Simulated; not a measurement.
Consider the substitution at a C–C bond: `CC(C)O[SiH2]Cl` + `CB(N)S` → `CSB(C)N` + `CCO[SiH2]Cl`.

Computed with an electronic-structure code on PBE0-D4/def2-TZVP structures; ΔE is electronic, products minus reactants. CCSD(T)/CBS adds triple-zeta CCSD(T) − MP2 to the extrapolated MP2 energy (def2 sets, frozen cores). Functionals use def2-TZVPP. B3LYP here is the variant with VWN-RPA as its local correlation; programs differ in this. One conformer a species, not always the lowest.

```
             level  ΔE (kcal/mol)  difference from CCSD(T)/CBS
            PBE-D4            5.6                         -1.1
         r2SCAN-D4            6.3                         -0.4
           PBE0-D4            6.0                         -0.7
          B3LYP-D4            6.0                         -0.7
           ωB97X-V            6.4                         -0.3
           ωB97M-V            6.6                         -0.1
            B2PLYP            6.0                         -0.7
               PBE            5.2                         -1.5
            r2SCAN            6.1                         -0.6
              PBE0            5.6                         -1.1
             B3LYP            5.4                         -1.3
     HF/def2-TZVPP            6.4                         -0.3
    MP2/def2-TZVPP            6.9                          0.2
SCS-MP2/def2-TZVPP            6.6                         -0.1
   CCSD/def2-TZVPP            7.3                          0.6
CCSD(T)/def2-TZVPP            7.2                          0.5
     HF/def2-QZVPP            6.2                         -0.5
    MP2/def2-QZVPP            6.5                         -0.2
SCS-MP2/def2-QZVPP            6.3                         -0.4
      HF/CBS(def2)            6.2                         -0.5
     MP2/CBS(def2)            6.3                         -0.4
    CCSD/CBS(def2)            6.8                          0.1
       CCSD(T)/CBS            6.7                            0
```

Largest T1 diagnostic among the species: 0.011.

CCSD(T)/CBS has its own doubt, a few kJ/mol and more with outer-core shells, so smaller differences from it don't rank the levels.

Wall times of runs on species here (10 to 15 atoms): PBE-D4/def2-TZVPP single point (4 runs), 2.5 to 11 s each on 2 to 4 threads, plus one NVIDIA H100 GPU for one of the runs; r2SCAN-D4/def2-TZVPP single point (4 runs), 3.8 to 20 s each on 2 to 4 threads, plus one NVIDIA H100 GPU for one of the runs; MP2/def2-QZVPP single point (4 runs), 7.5 to 43 s each on 2 to 4 threads, plus one NVIDIA H100 GPU for one of the runs; PBE0-D4/def2-TZVP vibrational analysis (2 runs), 1.9 to 5.1 min each on 2 to 4 threads. They ran on various AMD EPYC and Arm Neoverse processors (where recorded). Some hosts and some GPUs were shared with other jobs. The program was a development build.
